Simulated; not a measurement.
A structure relaxed at r2SCAN-D4/def2-SVP, charge 0, singlet:

```xyz
6

Ga    0.500   -0.101   -1.034
Cl    1.128    1.604   -2.144
Cl    0.849   -1.998   -1.936
C    -0.318    0.061    0.652
C    -0.847    0.170    1.748
H    -1.313    0.265    2.714
```

Task: Give its formula, name or SMILES and point group.

Result: GaCl2(CCH) (C₂HCl₂Ga). Point group C2v (tolerance 0.1 Å).

Task: Summarise the bond lengths by kind (pairs closer than 1.2 times the sum of covalent radii, bridged metal pairs left out).

Result: 2 × Cl–Ga 2.13 Å; 1 × C–C 1.22 Å; 1 × C–Ga 1.88 Å; 1 × C–H 1.08 Å.

Cost: a run of the r2SCAN-D4/def2-SVP relaxation behind this (6 atoms in its input) took 8 s of wall time on 4 threads of Arm Neoverse V2. The host was shared, so the time is rough. The program was a development build.
